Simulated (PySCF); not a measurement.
| wavenumber (cm⁻¹) | absorption (km/mol per cm⁻¹) |
| --- | --- |
| 0 | 0.004 |
| 4 | 0.004 |
| 7 | 0.005 |
| 11 | 0.005 |
| 14 | 0.005 |
| 18 | 0.006 |
| 22 | 0.006 |
| 25 | 0.007 |
| 29 | 0.008 |
| 32 | 0.009 |
| 36 | 0.010 |
| 40 | 0.012 |
| 43 | 0.016 |
| 47 | 0.022 |
| 50 | 0.038 |
| 54 | 0.088 |
| 57 | 0.311 |
| 61 | 0.174 |
| 65 | 0.059 |
| 68 | 0.032 |
| 72 | 0.024 |
| 75 | 0.021 |
| 79 | 0.020 |
| 83 | 0.020 |
| 86 | 0.021 |
| 90 | 0.022 |
| 93 | 0.024 |
| 97 | 0.027 |
| 101 | 0.030 |
| 104 | 0.035 |
| 108 | 0.040 |
| 111 | 0.047 |
| 115 | 0.055 |
| 119 | 0.067 |
| 122 | 0.083 |
| 126 | 0.106 |
| 129 | 0.139 |
| 133 | 0.190 |
| 136 | 0.277 |
| 140 | 0.439 |
| 144 | 0.796 |
| 147 | 1.816 |
| 151 | 6.196 |
| 154 | 11.390 |
| 158 | 3.030 |
| 162 | 1.126 |
| 165 | 0.568 |
| 169 | 0.339 |
| 172 | 0.225 |
| 176 | 0.159 |
| 180 | 0.119 |
| 183 | 0.092 |
| 187 | 0.073 |
| 190 | 0.060 |
| 194 | 0.050 |
| 198 | 0.042 |
| 201 | 0.036 |
| 205 | 0.031 |
| 208 | 0.027 |
| 212 | 0.024 |

This is the computed harmonic infrared spectrum of singlet AtBr₂⁻, Lorentzian lines of 5 cm⁻¹ full width. All numbers come from B3LYP in PySCF with At def2-SVPD with ECP60, Br def2-SVPD; scalar-relativistic core potentials, no spin–orbit coupling; density-fitted integrals.

Problem. Which bands make it up, and how are they assigned?

Solution. In D∞h symmetry, counting bands above 1 % of the strongest: 58 cm⁻¹ (πu, bend, 2.7 km/mol); 153 cm⁻¹ (σu+, stretch, 103 km/mol).

This need not be the most stable arrangement of these atoms. The lowest empty level of this anion is unbound, so it and the gap depend on the basis. No spin–orbit coupling is included, which matters more the heavier the element.

The PySCF run behind this (3 atoms in its input) took 18 s on 2 threads of Intel Xeon 6975P-C (Granite Rapids). The host was shared with other jobs.
